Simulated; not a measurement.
Z-matrix (Å, degrees):
```
C
H 1 1.0890
B 1 1.6903 2 116.96
H 3 1.1912 1 124.01 2 -5.50
B 1 1.6903 2 116.97 3 -72.58
H 5 1.1912 1 124.01 2 5.50
C 5 1.6903 6 124.01 3 -68.21
H 7 1.0890 5 116.97 6 -5.51
B 1 1.7083 2 118.36 3 143.71
H 9 1.1947 1 119.21 2 0.00
B 7 1.7084 8 118.36 5 143.71
H 11 1.1947 7 119.21 8 0.00
B 7 1.7098 8 117.52 5 71.49
H 13 1.1942 7 119.71 8 -0.70
B 7 1.7099 8 117.53 5 -144.07
H 15 1.1942 7 119.71 8 0.70
B 1 1.7099 2 117.52 3 71.49
H 17 1.1942 1 119.71 2 -0.70
B 1 1.7099 2 117.53 3 -144.07
H 19 1.1942 1 119.71 2 0.70
B 9 1.7770 10 126.74 1 141.02
H 21 1.1966 9 122.34 10 4.37
B 9 1.7770 10 126.74 1 -141.02
H 23 1.1966 9 122.34 10 -4.38
```
Charge 0, spin multiplicity 1.

All values below come from frozen-core CCSD(T)/def2-SVP // B3LYP-D3(BJ)/def2-SVP.

* **HF energy**: -329.41351 Ha
* **MP2 correlation energy**: -1.26928 Ha

Problem. Estimate the CCSD correlation energy, the (T) correction, the total energy and the T1 diagnostic.

Solution. 
```yaml
CCSD correlation energy: -1.32334 Ha
"(T) correction": -0.06663 Ha
CCSD(T) total energy: -330.80348 Ha
T1 diagnostic: 0.009
```
